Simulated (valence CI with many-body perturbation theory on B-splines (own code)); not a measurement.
The numbers below are computed, except where a source is named.
**Ladder of approximations for Cm LXXXIX**

Method: relativistic CI+MBPT: six valence electrons over a frozen Dirac-Fock core [He], radial functions for each j: 9 s, 9 p, 8 d, 6 f, 3 g, 1 h, with the one-electron correlation potential Σ1 (screened to all orders), the two-electron term Σ2, the three-electron term Σ3, Breit, model QED; selected single and double excitations, second order for the rest, scaled by the run's own slope (own B-spline code, finite nucleus).

The last digits are not significant, and no measured levels were compared; by estimate large intervals hold to a few tenths of a per cent, small ones and those within an open d or f shell to about a per cent. Among the levels kept, up to 1800 cm⁻¹ of a level comes from second order outside the variational space, and about a tenth of that is noise between levels of different J, which matters for small intervals.

Each rung adds one term. CI alone is the Dirac-Coulomb CI over the frozen core; QED comes last and gives the full result, which names the levels. Energies are above (2s^2 2p1/2^2 2p3/2^2) J=2 on the same rung, in eV.

Levels are named by their leading jj configuration (3d3/2^4 stands for four electrons in 3d with j = 3/2), which in mixed levels can hold well under half, so a name can repeat and another be missing.

```
                         Level  CI alone
    (2s^2 2p1/2^2 2p3/2^2) J=0        71
      (2s^2 2p1/2 2p3/2^3) J=1      4928
      (2s^2 2p1/2 2p3/2^3) J=2      4962
      (2s 2p1/2^2 2p3/2^3) J=2      5567
      (2s 2p1/2^2 2p3/2^3) J=1      5684
            (2s^2 2p3/2^4) J=0      9934
        (2s 2p1/2 2p3/2^4) J=0     10515
        (2s 2p1/2 2p3/2^4) J=1     10573
         (2p1/2^2 2p3/2^4) J=0     11297
   (2s^2 2p1/2^2 2p3/2 3s) J=2     14407
   (2s^2 2p1/2^2 2p3/2 3s) J=1     14419
(2s^2 2p1/2^2 2p3/2 3p1/2) J=2     14599
(2s^2 2p1/2^2 2p3/2 3p1/2) J=1     14594
(2s^2 2p1/2^2 2p3/2 3p3/2) J=3     16023
(2s^2 2p1/2^2 2p3/2 3p3/2) J=1     16023
(2s^2 2p1/2^2 2p3/2 3p3/2) J=2     16063
```

(1) What do these energies become with core correlation, Breit and QED?

(2) How does the ionisation energy move along the ladder, and which term matters most?

Results:

(1) (2s^2 2p1/2^2 2p3/2^2) J=0 91 (+20.0); (2s^2 2p1/2 2p3/2^3) J=1 4880 (-47.5); (2s^2 2p1/2 2p3/2^3) J=2 4896 (-65.6); (2s 2p1/2^2 2p3/2^3) J=2 5505 (-61.7); (2s 2p1/2^2 2p3/2^3) J=1 5630 (-53.6); (2s^2 2p3/2^4) J=0 9837 (-96.9); (2s 2p1/2 2p3/2^4) J=0 10410 (-105.2); (2s 2p1/2 2p3/2^4) J=1 10454 (-118.8); (2p1/2^2 2p3/2^4) J=0 11188 (-109.7); (2s^2 2p1/2^2 2p3/2 3s) J=2 14395 (-12.7); (2s^2 2p1/2^2 2p3/2 3s) J=1 14408 (-11.7); (2s^2 2p1/2^2 2p3/2 3p1/2) J=2 14584 (-14.7); (2s^2 2p1/2^2 2p3/2 3p1/2) J=1 14584 (-9.2); (2s^2 2p1/2^2 2p3/2 3p3/2) J=3 15991 (-31.4); (2s^2 2p1/2^2 2p3/2 3p3/2) J=1 15993 (-29.6); (2s^2 2p1/2^2 2p3/2 3p3/2) J=2 16035 (-28.5).

(2) CI alone 28724, + Σ1 28725, + Σ2 28725, + Σ3 28725, + Breit 28691, + QED 28683 eV. The largest step is Breit, -34 eV. NIST lists 28700 ± 300 eV (theoretical).

Cost: the run behind this took 5.5 min on one thread of Intel Xeon at 2.3 GHz. The host was shared with other jobs.
